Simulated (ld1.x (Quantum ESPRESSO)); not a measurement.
**chromium (Cr): PAW pseudisation with LDA (PZ), scalar-relativistic reference atom.**

chromium (Cr), PAW, made with ld1.x (Quantum ESPRESSO) 7.5 (LDA (PZ), scalar-relativistic). Core [Ne] 3s2, reference 3p6 3d4 4s0 4p0 (charge +2). Waves: 4s (bound, empty): rcut 2.00, rcutus 2.55 bohr; 4s channel at -0.35 Ry: rcut 2.00, rcutus 2.55 bohr; 3p (bound): rcut 1.30, rcutus 1.60 bohr; 4p (bound, empty): rcut 1.30, rcutus 1.60 bohr; 3d (bound): rcut 1.15, rcutus 1.45 bohr; 3d channel at 1.65 Ry: rcut 1.15, rcutus 1.45 bohr. Local part: all-electron potential smoothed inside 2.05 bohr (lloc = -2). Core correction: a·sin(br)/r model core, default radius (ld1.x builds one for every PAW set, though the input has nlcc=.false.). Augmentation charge: PSQ, inside the norm-conserving radii.

All-electron outer shells of the reference configuration (LDA (PZ), scalar-relativistic, ld1.x):

```tsv
shell	level (eV)	outermost node (bohr)	outermost maximum (bohr)
3s	-94.79	0.36	0.78
3p	-66.44	0.33	0.80
3d	-23.14	–	0.82
4s	-18.76	1.10	2.33
4p	-13.45	1.20	2.74
```

What the tests gave:

- Cutoffs needed: 50 Ry and 80 Ry (the cutoffs (Ry, on a coarse ladder) from which the occupation-weighted sum of valence levels, in a spherical-Bessel basis at the reference potential, stays within 10 and 1 mRy of its value at 400 Ry)
- Ghost test: no extra level below or beside the all-electron valence levels (s, p, d, f tested) (spherical-Bessel basis up to 400 Ry, 20 bohr box)
- Configuration tests: 1 of 9 tests not solved or not reliable; not counted: 3p6 3d3 4s0 4p0 (solver errors, printed error -972 eV)
- Lowest eigenvalue of the overlap operator: 0.11 (p channel)
- Density cutoff estimated by the generator: 317 Ry

Generation and tests took about 3.5 s on one core of a shared server CPU.
